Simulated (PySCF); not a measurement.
Predicted microwave data (PBE0/def2-SVPD in PySCF (dipole) on a GFN2-xTB geometry, gas phase) for one isomer of C6H5F:

```
Rotational constants : A = 4399, B = 1833, C = 1394 MHz
Dipole components    : |μa| = 0.32 D, |μb| = 1.95 D, |μc| = 0.41 D
Inertial defect      : -28.17 u·Å²
κ                    : -0.71
```

Question: Which candidate fits, each taken in the one conformer that was computed?
A. `C#CC1=CC[C@H]1F`
B. `C#C[C@@H]1C/C1=C/F`
C. `[CH:1]#[C:2][CH:3]([C:4]#[CH:5])[CH2:6][F:7]` with C2–C3–C6–F7 70°
D. `[CH2:1]=[C:2]=[C:3]=[CH:4][C:5](=[CH2:6])[F:7]` with C3–C4–C5–C6 180°

Answer: B. It is C#C[C@@H]1C/C1=C/F, an asymmetric top, point group C1. The candidates at the same level (rigid rotor, commonest isotopes):

```tsv
SMILES	A (MHz)	B (MHz)	C (MHz)	μa (D)	μb (D)	μc (D)	Δ (u·Å²)	point group	rotor
C#CC1=CC[C@H]1F	4928	2110	1557	0.05	1.81	0.75	-17.47	C1	asymmetric top
C#C[C@@H]1C/C1=C/F	4399	1833	1394	0.32	1.95	0.41	-28.17	C1	asymmetric top
C#CC(C#C)CF	3262	2204	1385	1.41	0.34	0.38	-19.28	C1	asymmetric top
C=C=C=CC(=C)F	8981	1287	1126	0.14	1.30	0.00	0.00	Cs	near-prolate asymmetric top
```

`C#CC1=CC[C@H]1F` has B 15 % too high; `C=C=C=CC(=C)F` has A 104 % too high; `C#CC(C#C)CF` has A 26 % too low. No structure here is proved a minimum.

Timing: 4 timed runs behind this (TDDFT PBE0/def2-SVPD; inputs of 12 atoms) took 22 to 47 s of wall time each, on one thread of Arm Neoverse N1 or Intel Xeon Platinum 8488C. The hosts were shared, so the times are rough.
